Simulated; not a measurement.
Input:

```yaml
crystal:
  periodic: [false, false, false]
  atoms:
    - { symbol: Si, position_ang: [0.149284, 0.86231, 1.580109] }
    - { symbol: C, position_ang: [-0.069121, -0.422084, -1.330858] }
    - { symbol: C, position_ang: [-0.933388, -1.414975, -0.554568] }
    - { symbol: C, position_ang: [1.573599, 1.559667, 0.934867] }
    - { symbol: H, position_ang: [0.645025, 0.108512, -0.711885] }
    - { symbol: H, position_ang: [-0.008903, -0.436337, 2.282177] }
    - { symbol: Cl, position_ang: [-1.764335, 1.825432, 1.343065] }
    - { symbol: H, position_ang: [0.500051, -0.944943, -2.115838] }
    - { symbol: H, position_ang: [-0.697693, 0.331216, -1.833166] }
    - { symbol: H, position_ang: [-1.585401, -0.917932, 0.179348] }
    - { symbol: H, position_ang: [-0.321228, -2.158429, -0.019135] }
    - { symbol: H, position_ang: [-1.592319, -1.965194, -1.236865] }
    - { symbol: H, position_ang: [2.526246, 1.057652, 1.061279] }
    - { symbol: H, position_ang: [1.578186, 2.515105, 0.421369] }
magnetization:
  spin_polarized: true
basis:
  gaussian: { orbitals: "6-31G" }
hamiltonian:
  xc: pbe0
  dispersion: d4
relax:
  f_tol: 0.03
  max_steps: 50
```

Command:

```bash
$ dft run input.yaml --threads 2 --pin off --max-ram 3072MiB --backend cpu --events-out ev --progress --plain --runs-dir out
```

Hardware: 2 threads of Intel(R) Xeon(R) 6975P-C (Granite Rapids), with other jobs on the host.

Task: Roughly how long does this run take, and how much memory?

Result: 32 s, with a peak of 0.28 GiB, for 14 ionic steps.
